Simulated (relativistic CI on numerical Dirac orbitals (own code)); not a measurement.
Energy levels of Hs37+

These numbers are calculated, not measured: Dirac-Coulomb-Breit CI, separate exchange-only KLI orbitals for each configuration, model QED, unscaled Slater integrals (own radial code, finite nucleus).

CI space (outside the closed core [Kr] 4d10 4f14): 5s2.5p6.5d3, 5s2.5p6.5d2.5f, 5s2.5p5.5d4, 5s2.5p6.5d2.5g, 5s2.5p6.5d2.6s, 5s2.5p5.5d3.5f, 5s.5p6.5d4, 5s2.5p6.5d.5f.6s, 5s2.5p6.5d2.6p, 5s2.5p5.5d3.5g, 5s.5p6.5d3.5f, 5s2.5p6.5d.5f.5g, 5s2.5p6.5d.6s.6p, 5s2.5p6.5d2.6d, 5s.5p6.5d3.5g, 5s2.5p6.5d2.7s, 5s2.5p6.5d2.6g, 5s.5p6.5d3.6s, 5s2.5p6.5d2.7d, 5s2.5p6.5d2.8s, 5s2.5p6.5d2.8d, 5s2.5p6.5d.5f2, 5s2.5p6.5f3, 5s2.5p6.5f2.5g, 5s2.5p6.5f2.6s, 5s2.5p5.5d.5f3, 5s2.5p6.5d.6s2, 5s2.5p6.5f.6s2, 5s2.5p6.5g.6s2, 5s2.5p5.5d.5f.6s2, 5s2.5p6.5d.6p2, 5s2.5p6.5f.6p2, 5s2.5p6.5g.6p2, 5s2.5p6.6s.6p2, 5s2.5p5.5d.5f.6p2. Double excitations out of closed p, d and f shells are left out; levels of such configurations are missing from the list, as are those of other unlisted configurations, and high levels can miss mixing partners. These lack a partner that the ground configuration has and come out too high: 5s2.5p6.5d2.6p, 5s2.5p5.5d3.5g, 5s.5p6.5d3.5f, 5s2.5p6.5d2.6d, 5s.5p6.5d3.5g.

The lowest level is 5s2.5p6.5d3 4F_3/2, with 41 % of that term; Hund's rules for 5s2.5p6.5d3 give 4F with J = 3/2, in agreement.

```tsv
No.	Configuration	Term	J	E (cm⁻¹)	%	Landé g	Lifetime (s)
1	5s2.5p6.5d3	4F	3/2	0	41	0.746	
2	5s2.5p6.5d3	4F	5/2	235239	79	1.062	3.45e-06
3	5s2.5p6.5d3	4P	3/2	248975	38	1.167	4.42e-06
4	5s2.5p6.5d3	2H	9/2	262331	48	1.032	
5	5s2.5p6.5d3	2G	7/2	262915	50	1.038	1.05e-03
6	5s2.5p6.5d3	4P	1/2	263500	56	1.796	1.16e-05
7	5s2.5p6.5d3	2D	5/2	324018	48	1.220	3.95e-05
8	5s2.5p6.5d3	4F	7/2	494024	70	1.138	1.97e-06
9	5s2.5p6.5d3	4F	9/2	507590	48	1.135	3.35e-06
10	5s2.5p6.5d3	4P	3/2	518662	40	1.110	1.76e-06
11	5s2.5p6.5d3	2P	1/2	526289	56	1.533	2.60e-06
12	5s2.5p6.5d3	4P	5/2	526776	46	1.328	3.12e-06
13	5s2.5p6.5d3	2H	11/2	531730	99	1.087	8.58e-06
14	5s2.5p6.5d3	2D	5/2	552683	44	1.081	5.36e-06
15	5s2.5p6.5d3	2F	7/2	552853	75	1.083	6.70e-06
16	5s2.5p6.5d3	2D	3/2	607584	83	0.859	3.54e-06
17	5s2.5p6.5d3	2G	9/2	766617	48	1.176	1.71e-06
18	5s2.5p6.5d3	2P	3/2	799640	44	1.165	1.63e-06
19	5s2.5p6.5d3	2D	5/2	828086	58	1.178	1.40e-06
20	5p5.5d4(3P)	4P°	3/2	1251357	20	1.426	8.57e-11
21	5p5.5d4(3P)	4D°	5/2	1463807	27	1.486	8.56e-11
22	5p5.5d4(5D)	4P°	1/2	1489501	27	1.726	4.48e-11
23	5p5.5d4(3P)	4D°	7/2	1491624	24	1.263	8.79e-11
24	5p5.5d4(3F)	4F°	9/2	1493590	28	1.204	1.05e-10
25	5p5.5d4(3P)	2D°	3/2	1494431	26	1.290	9.00e-11
26	5p5.5d4(3F)	4G°	11/2	1511036	31	1.152	1.62e-10
27	5p5.5d4(1G)	2G°	7/2	1514544	23	1.083	6.86e-11
28	5p5.5d4(3G)	4F°	5/2	1528878	23	1.050	7.56e-11
29	5p5.5d4(3F)	4D°	3/2	1538797	22	1.408	6.86e-11
30	5p5.5d4(3F)	4D°	5/2	1549012	24	1.247	5.95e-11
31	5p5.5d4(3F)	2G°	9/2	1560667	31	1.125	1.72e-10
32	5p5.5d4(3F)	4F°	7/2	1567836	24	1.142	1.17e-10
33	5p5.5d4(1G)	2F°	5/2	1591956	31	0.836	2.63e-12
34	5p5.5d4(5D)	4D°	1/2	1623431	33	0.734	1.19e-12
35	5p5.5d4(1F)	2D°	3/2	1623574	32	0.825	1.94e-12
36	5p5.5d4(5D)	6D°	7/2	1708366	31	1.366	6.34e-11
37	5p5.5d4(5D)	6D°	9/2	1712615	29	1.262	1.44e-10
38	5p5.5d4(5D)	6D°	3/2	1724546	22	1.463	4.00e-11
39	5p5.5d4(5D)	4P°	1/2	1727395	33	1.541	1.10e-10
40	5p5.5d4(3F)	4G°	11/2	1732432	33	1.199	1.53e-10
41	5p5.5d4(5D)	4F°	5/2	1739148	24	1.333	9.68e-11
42	5p5.5d4(3D)	4D°	7/2	1742154	29	1.140	4.44e-11
43	5p5.5d4(3F)	4D°	5/2	1749459	37	1.284	2.82e-11
44	5p5.5d4(3G)	4H°	13/2	1749530	45	1.154	1.03e-10
45	5s2.5p5.5d4	4G°	11/2	1756591	30	1.164	1.94e-10
```

Energies count from the lowest computed level; ° marks odd parity; lifetimes are radiative, by E1, M1, E2, M2, E3 decay to levels of this space only; some are left blank where a channel outside the calculation adds to the decay or the decay crosses a small, uncertain gap. Percentages are summed over parent terms; the parents shown are those of the largest component, closed shells are left out there.

The mean weight of the leading LS term, summed over parents, in these 45 levels is 40 %, and that of the leading jj configuration (from the same eigenvectors) 96 %, so jj coupling describes them better and the LS labels are nominal.

At this charge energies of transitions that change n are usually good to better than 1 %, and those within a shell (Δn = 0) to a few per cent. Terms inside the open d or f shell come out 10 to 20 % too wide with unscaled integrals.

LS names give the leading component of a level, which can be under half, so a name can repeat, a term be missing and a line seem to break the LS rules.

Run time: the run behind this took 15 s on one thread of Arm Neoverse V2. The host was shared with other jobs.
